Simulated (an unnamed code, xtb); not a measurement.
One start, two levels: [InFCl3]−, start shape: square planar, trans Cl/Cl, Cl/F.

```xyz
5

In     0.0896    -0.0163    -0.0247
Cl    -0.0455     1.8675    -1.7538
Cl    -2.3419     0.4249     0.6459
Cl     0.2248    -1.9000     1.7044
F      2.0728    -0.3761    -0.5717
```
Charge -1, spin multiplicity 1.

With GFN2-xTB (xtb 6.7.1) the first stationary point (first-order saddle, 71i cm⁻¹; C2v, square planar, trans Cl/Cl, Cl/F, probably held by the symmetry of the start) lies 0.263 eV below the start; after following the imaginary mode down by a further 0.72 eV, the intended bonds are there, in a shape that is tetrahedral; point group C3v.

Problem. What does PBE-D3(BJ)/def2-TZVPD with def2 ECPs, restricted in the unnamed code give from the same start?

Solution. The same connectivity: the first stationary point (first-order saddle, 79i cm⁻¹; C2v, square planar, trans Cl/Cl, Cl/F, probably held by the symmetry of the start) lies 0.225 eV below the start; after following the imaginary mode down by a further 1.01 eV, the intended bonds are there, in a shape that is tetrahedral; point group C3v.
Bond lengths (Å): In1–Cl2 2.400, In1–Cl3 2.400, In1–Cl4 2.400, In1–F5 2.004; angles (°): Cl2–In1–Cl3 110.4, Cl2–In1–Cl4 110.4, Cl2–In1–F5 108.5, Cl3–In1–Cl4 110.4, Cl3–In1–F5 108.5, Cl4–In1–F5 108.5.  Bonds are judged by distance (1.2 times the sum of covalent radii, 1.32 for bridging hydrogen, 1.5 where pieces are held stiffly; atoms across a flat four-ring of two O, N, S or halogen bridges, and doubly bridged s-block atoms, are not joined).
